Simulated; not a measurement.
The numbers below are computed, except where a source is named.
The samarium ion Sm4+, 58 electrons, occupied as [Kr] 4d10 4f4.5 5s2 5p5.5 (fractional occupations, a model configuration). Code: a radial shooting solver on a logarithmic mesh with Libxc functionals. Model: scalar-relativistic Kohn-Sham, TASK exchange with Perdew-Wang LDA correlation, spin-polarised, spherical densities, finite nucleus; open shells are filled with parallel spins first (spin-orbit coupling, left out, can overturn this in heavy ions); meta-GGA in the generalised Kohn-Sham scheme; Fermi nuclear charge, rms radius 5.0819 fm.

Unscreened Slater integrals over Kohn-Sham orbitals (hartree). They are taken over the spin-up orbitals.

| integral | value |
|---|---|
| F0(4f,4f) | 1.0849 |
| F2(4f,4f) | 0.51925 |
| F4(4f,4f) | 0.32643 |
| F6(4f,4f) | 0.23502 |
| F0(4f,5p) | 0.70958 |
| F2(4f,5p) | 0.25388 |
| G2(4f,5p) | 0.12832 |
| G4(4f,5p) | 0.10131 |
| F0(4f,5s) | 0.77507 |
| G3(4f,5s) | 0.14583 |
| F0(4f,4d) | 1.1979 |
| F2(4f,4d) | 0.57725 |
| F4(4f,4d) | 0.36913 |
| G1(4f,4d) | 0.68161 |
| G3(4f,4d) | 0.42818 |
| G5(4f,4d) | 0.30281 |
| F0(5p,5p) | 0.59570 |
| F2(5p,5p) | 0.32342 |
| F0(5p,5s) | 0.62736 |
| G1(5p,5s) | 0.42510 |
| F0(5p,4d) | 0.73935 |
| F2(5p,4d) | 0.21797 |
| G1(5p,4d) | 0.062683 |
| G3(5p,4d) | 0.061371 |
| F0(5s,5s) | 0.66679 |
| F0(5s,4d) | 0.81368 |
| G2(5s,4d) | 0.089185 |
| F0(4d,4d) | 1.3509 |
| F2(4d,4d) | 0.68705 |
| F4(4d,4d) | 0.45981 |

Derived for the open shells (J is the average intra-shell exchange parameter used in DFT+U). 4f: F4/F2 = 0.629, F6/F2 = 0.453, J = (286 F2 + 195 F4 + 250 F6)/6435 = 0.04210 hartree. 5p: J = F2/5 = 0.06468 hartree.

Run time: the run behind this needed 0.31 s (wall time) on one thread (processor not recorded).
